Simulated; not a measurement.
The numbers below are computed, except where a source is named.
All-electron atom: Hs in [Rn] 5f14 6d5 7s2 7p1 (not the ground configuration).

Code: a radial shooting solver on a logarithmic mesh with Libxc functionals. Model: scalar-relativistic Kohn-Sham, PBE, spin-polarised, spherical densities, point nucleus; open shells are filled with parallel spins first (spin-orbit coupling, left out, can overturn this in heavy ions).

Energy parts (hartree):
part                        energy
total                  -42624.9362
kinetic                 55473.9394
electron-nucleus      -112790.6201
Hartree                 15329.4759
exchange-correlation     -637.7315

Orbitals (lengths in bohr, moments of r in powers of bohr; <r^-3> diverges for s and p1/2; r(max) is where P^2 peaks):
[
 {"orbital": "1s up", "occ.": "1", "eigenvalue (hartree)": "-6437.194", "<r^-3>": "-", "r(max)": "0.005744", "<r>": "0.01044", "<r^4>": "7.694e-08"},
 {"orbital": "1s down", "occ.": "1", "eigenvalue (hartree)": "-6437.194", "<r^-3>": "-", "r(max)": "0.005744", "<r>": "0.01044", "<r^4>": "7.694e-08"},
 {"orbital": "2s up", "occ.": "1", "eigenvalue (hartree)": "-1287.449", "<r^-3>": "-", "r(max)": "0.03662", "<r>": "0.04386", "<r^4>": "9.620e-06"},
 {"orbital": "2s down", "occ.": "1", "eigenvalue (hartree)": "-1287.444", "<r^-3>": "-", "r(max)": "0.03662", "<r>": "0.04386", "<r^4>": "9.620e-06"},
 {"orbital": "2p up", "occ.": "3", "eigenvalue (hartree)": "-985.8299", "<r^-3>": "97690", "r(max)": "0.03347", "<r>": "0.04359", "<r^4>": "0.00001108"},
 {"orbital": "2p down", "occ.": "3", "eigenvalue (hartree)": "-985.8253", "<r^-3>": "97690", "r(max)": "0.03347", "<r>": "0.04359", "<r^4>": "0.00001108"},
 {"orbital": "3s up", "occ.": "1", "eigenvalue (hartree)": "-341.2225", "<r^-3>": "-", "r(max)": "0.1055", "<r>": "0.1142", "<r^4>": "0.0003417"},
 {"orbital": "3s down", "occ.": "1", "eigenvalue (hartree)": "-341.2207", "<r^-3>": "-", "r(max)": "0.1055", "<r>": "0.1142", "<r^4>": "0.0003417"},
 {"orbital": "3p up", "occ.": "3", "eigenvalue (hartree)": "-260.4495", "<r^-3>": "25310", "r(max)": "0.1133", "<r>": "0.1232", "<r^4>": "0.0004875"},
 {"orbital": "3p down", "occ.": "3", "eigenvalue (hartree)": "-260.4477", "<r^-3>": "25310", "r(max)": "0.1133", "<r>": "0.1232", "<r^4>": "0.0004875"},
 {"orbital": "3d up", "occ.": "5", "eigenvalue (hartree)": "-208.7728", "<r^-3>": "2337", "r(max)": "0.09361", "<r>": "0.1133", "<r^4>": "0.0003892"},
 {"orbital": "3d down", "occ.": "5", "eigenvalue (hartree)": "-208.7694", "<r^-3>": "2337", "r(max)": "0.09361", "<r>": "0.1133", "<r^4>": "0.0003892"},
 {"orbital": "4s up", "occ.": "1", "eigenvalue (hartree)": "-95.31464", "<r^-3>": "-", "r(max)": "0.2340", "<r>": "0.2441", "<r^4>": "0.006448"},
 {"orbital": "4s down", "occ.": "1", "eigenvalue (hartree)": "-95.31057", "<r^-3>": "-", "r(max)": "0.2340", "<r>": "0.2441", "<r^4>": "0.006448"},
 {"orbital": "4p up", "occ.": "3", "eigenvalue (hartree)": "-69.20208", "<r^-3>": "7223", "r(max)": "0.2598", "<r>": "0.2720", "<r^4>": "0.01019"},
 {"orbital": "4p down", "occ.": "3", "eigenvalue (hartree)": "-69.19847", "<r^-3>": "7223", "r(max)": "0.2598", "<r>": "0.2720", "<r^4>": "0.01019"},
 {"orbital": "4d up", "occ.": "5", "eigenvalue (hartree)": "-49.51594", "<r^-3>": "625.4", "r(max)": "0.2624", "<r>": "0.2808", "<r^4>": "0.01241"},
 {"orbital": "4d down", "occ.": "5", "eigenvalue (hartree)": "-49.51161", "<r^-3>": "625.4", "r(max)": "0.2624", "<r>": "0.2808", "<r^4>": "0.01241"},
 {"orbital": "4f up", "occ.": "7", "eigenvalue (hartree)": "-30.67708", "<r^-3>": "146.3", "r(max)": "0.2220", "<r>": "0.2679", "<r^4>": "0.01163"},
 {"orbital": "4f down", "occ.": "7", "eigenvalue (hartree)": "-30.67296", "<r^-3>": "146.3", "r(max)": "0.2220", "<r>": "0.2679", "<r^4>": "0.01163"},
 {"orbital": "5s up", "occ.": "1", "eigenvalue (hartree)": "-23.72662", "<r^-3>": "-", "r(max)": "0.4692", "<r>": "0.4860", "<r^4>": "0.09678"},
 {"orbital": "5s down", "occ.": "1", "eigenvalue (hartree)": "-23.71667", "<r^-3>": "-", "r(max)": "0.4692", "<r>": "0.4860", "<r^4>": "0.09681"},
 {"orbital": "5p up", "occ.": "3", "eigenvalue (hartree)": "-15.16518", "<r^-3>": "1996", "r(max)": "0.5347", "<r>": "0.5602", "<r^4>": "0.1749"},
 {"orbital": "5p down", "occ.": "3", "eigenvalue (hartree)": "-15.15669", "<r^-3>": "1995", "r(max)": "0.5348", "<r>": "0.5602", "<r^4>": "0.1748"},
 {"orbital": "5d up", "occ.": "5", "eigenvalue (hartree)": "-8.14089", "<r^-3>": "149.8", "r(max)": "0.5904", "<r>": "0.6371", "<r^4>": "0.3126"},
 {"orbital": "5d down", "occ.": "5", "eigenvalue (hartree)": "-8.13259", "<r^-3>": "149.8", "r(max)": "0.5905", "<r>": "0.6368", "<r^4>": "0.3112"},
 {"orbital": "6s up", "occ.": "1", "eigenvalue (hartree)": "-4.02131", "<r^-3>": "-", "r(max)": "0.9507", "<r>": "1.024", "<r^4>": "1.932"},
 {"orbital": "6s down", "occ.": "1", "eigenvalue (hartree)": "-3.97799", "<r^-3>": "-", "r(max)": "0.9480", "<r>": "1.017", "<r^4>": "1.878"},
 {"orbital": "6p up", "occ.": "3", "eigenvalue (hartree)": "-1.88503", "<r^-3>": "351.1", "r(max)": "1.163", "<r>": "1.295", "<r^4>": "5.213"},
 {"orbital": "6p down", "occ.": "3", "eigenvalue (hartree)": "-1.80075", "<r^-3>": "363.2", "r(max)": "1.155", "<r>": "1.283", "<r^4>": "5.029"},
 {"orbital": "5f up", "occ.": "7", "eigenvalue (hartree)": "-1.70638", "<r^-3>": "23.25", "r(max)": "0.6699", "<r>": "0.8039", "<r^4>": "1.031"},
 {"orbital": "5f down", "occ.": "7", "eigenvalue (hartree)": "-1.68568", "<r^-3>": "23.50", "r(max)": "0.6694", "<r>": "0.7978", "<r^4>": "0.9817"},
 {"orbital": "7s up", "occ.": "1", "eigenvalue (hartree)": "-0.39167", "<r^-3>": "-", "r(max)": "2.274", "<r>": "2.625", "<r^4>": "92.60"},
 {"orbital": "6d up", "occ.": "5", "eigenvalue (hartree)": "-0.32686", "<r^-3>": "13.21", "r(max)": "1.579", "<r>": "1.974", "<r^4>": "36.94"},
 {"orbital": "7s down", "occ.": "1", "eigenvalue (hartree)": "-0.29637", "<r^-3>": "-", "r(max)": "2.315", "<r>": "2.739", "<r^4>": "115.4"},
 {"orbital": "6d down", "occ.": "0", "eigenvalue (hartree)": "-0.21570", "<r^-3>": "13.08", "r(max)": "1.566", "<r>": "2.029", "<r^4>": "46.19"},
 {"orbital": "7p up", "occ.": "1", "eigenvalue (hartree)": "-0.09361", "<r^-3>": "24.75", "r(max)": "3.371", "<r>": "4.225", "<r^4>": "754.9"}
]

The highest occupied level is 7p up at -2.547 eV. The configuration is held as typed, so some empty levels lie below it. Summed over all electrons, <r^2> = 94.08 bohr^2, which gives a Langevin (diamagnetic) susceptibility term of -74.5 x 10^-6 cm^3/mol.

Time and hardware: the run behind this took 0.55 s (wall time) on one thread (processor not recorded).
